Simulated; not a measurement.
Born–Oppenheimer molecular dynamics of BClH₄O₂ (8 atoms, charge 0, multiplicity 1). It starts at the highest image of a converged band. Of that band: Neighbouring images differ by up to 1.5 eV, so the band resolves the path poorly. A vibrational analysis at the climbing image gives one clearly imaginary mode, 1377i cm⁻¹: a first-order saddle point.

The calculation used an electronic-structure code, RKS PBE0/def2-SVP.

| Item | Value |
| --- | --- |
| ensemble | NVE (velocity Verlet) |
| time step | 0.5 fs |
| steps asked | 200 |
| starting velocities drawn for | 100 K |
| seed | 11015 |

First frame:

```xyz
8
Properties=species:S:1:pos:R:3
B -0.023 0.220 0.207
H -0.238 -0.324 1.462
Cl 1.510 -0.560 -0.396
O -1.146 0.199 -0.571
H -1.173 -0.559 -1.159
O 0.227 1.619 0.803
H 1.171 1.823 0.757
H 0.010 0.699 1.588
```

What does the run give?

All steps were run.

```json
{
 "steps done": "200",
 "time covered": "100 fs",
 "mean temperature over the second half": "2072 K",
 "spread of the potential energy over the second half": "16.5 meV per atom",
 "mean potential energy of the second half above the start": "-191.2 meV per atom"
}
```

The conserved energy stayed within 0.21 meV per atom of its start (net change -0.007 meV per atom), so the integration is sound. The kinetic energy rose, since the run started high on the potential surface and went downhill. It ends in pieces (BClH2O2 + H2), so much of that is their flight and rotation, not heat. A run of 0.1 ps of so small a system gives no equilibrium averages. The orbitals stay closed-shell, which can raise the energy where a bond breaks towards radicals; this wasn't checked here.

What happens to the structure?

Between its relaxed ends the band would form H2–H8 and break B1–H2, O6–H8. These pairs go: H2–H8 1.06 → 0.78 Å, B1–H2 1.38 → 10.54 Å, O6–H8 1.23 → 11.77 Å. In the last frame they stand as after the step (other bonds may differ from the relaxed reactants and products). It ends as BClH2O2 + H2. Pairs count as bonded within 1.25 times the sum of covalent radii (0.12 Å more for H–H). Another seed would give other details.

How do temperature and energy run in time?


```json
{"time (fs)": "0.0", "T (K)": "100", "potential energy less start (eV)": "0.000", "conserved less start (meV/atom)": "0.00"}
{"time (fs)": "8.0", "T (K)": "277", "potential energy less start (eV)": "-0.137", "conserved less start (meV/atom)": "0.02"}
{"time (fs)": "16.0", "T (K)": "1699", "potential energy less start (eV)": "-1.241", "conserved less start (meV/atom)": "-0.04"}
{"time (fs)": "24.0", "T (K)": "2355", "potential energy less start (eV)": "-1.749", "conserved less start (meV/atom)": "-0.05"}
{"time (fs)": "32.0", "T (K)": "2017", "potential energy less start (eV)": "-1.487", "conserved less start (meV/atom)": "-0.07"}
{"time (fs)": "40.0", "T (K)": "1830", "potential energy less start (eV)": "-1.343", "conserved less start (meV/atom)": "-0.11"}
{"time (fs)": "48.0", "T (K)": "2223", "potential energy less start (eV)": "-1.647", "conserved less start (meV/atom)": "-0.11"}
{"time (fs)": "56.0", "T (K)": "2286", "potential energy less start (eV)": "-1.696", "conserved less start (meV/atom)": "-0.06"}
{"time (fs)": "64.0", "T (K)": "1833", "potential energy less start (eV)": "-1.343", "conserved less start (meV/atom)": "0.05"}
{"time (fs)": "72.0", "T (K)": "2029", "potential energy less start (eV)": "-1.496", "conserved less start (meV/atom)": "0.04"}
{"time (fs)": "80.0", "T (K)": "2296", "potential energy less start (eV)": "-1.703", "conserved less start (meV/atom)": "-0.03"}
{"time (fs)": "88.0", "T (K)": "2016", "potential energy less start (eV)": "-1.487", "conserved less start (meV/atom)": "-0.05"}
{"time (fs)": "96.0", "T (K)": "1950", "potential energy less start (eV)": "-1.436", "conserved less start (meV/atom)": "-0.08"}
```

Time of the run: 8.2 min on 1 thread of Arm Neoverse V1, on a shared host, peak memory 0.17 GiB.
